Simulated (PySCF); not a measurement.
PySCF was given this input:
```python
from pyscf import gto, scf, dft

mol = gto.Mole()
mol.atom = '''
    C    -3.64897201   -0.43995693    0.10813158
    C    -2.25684677   -1.05718248    0.07629577
    C    -1.17450278    0.02366427    0.07882385
    C     0.20790962   -0.59224435    0.04013324
    F     0.42059270   -1.24859766   -1.12526736
    Br    1.59655002    0.79602631    0.19403035
    H    -3.80658773    0.19412527   -0.76107137
    H    -3.77913299    0.16469594    1.00284036
    H    -4.40662175   -1.21905358    0.10630703
    H    -2.14895797   -1.67238138   -0.81922203
    H    -2.12419361   -1.70482152    0.94638839
    H    -1.25773565    0.63774765    0.97765236
    H    -1.29605721    0.67167450   -0.79246657
    H     0.38917358   -1.30121156    0.85560886
'''
mol.basis = 'sto-3g'
mol.verbose = 4
mol.max_memory = 1800
mol.build()

mf = dft.RKS(mol)
mf.xc = 'pbe'
mf = mf.density_fit(auxbasis='def2-universal-jkfit')
mf.kernel()
```

### Question
Estimate the dipole moment that DF-PBE/STO-3G in PySCF returns for this input.

### Answer
1.99 D

### Question
Estimate the Mulliken (on the basis functions themselves) charges in atom order that DF-PBE/STO-3G returns for this input.

### Answer
C1 -0.25, C2 -0.15, C3 -0.16, C4 -0.01, F5 -0.06, Br6 -0.07, H7 0.08, H8 0.08, H9 0.09, H10 0.08, H11 0.08, H12 0.09, H13 0.09, H14 0.09

### Question
Estimate the nuclear repulsion energy that DF-PBE/STO-3G returns for this input.

### Answer
418.3031 Eh

### Question
What is the computed total energy (DF-PBE/STO-3G)?

### Answer
-2799.008310 Ha

### Question
Give the HOMO energy at the level DF-PBE/STO-3G.

### Answer
-3.29 eV

### Question
Give the HOMO-LUMO gap at the level DF-PBE/STO-3G.

### Answer
6.37 eV
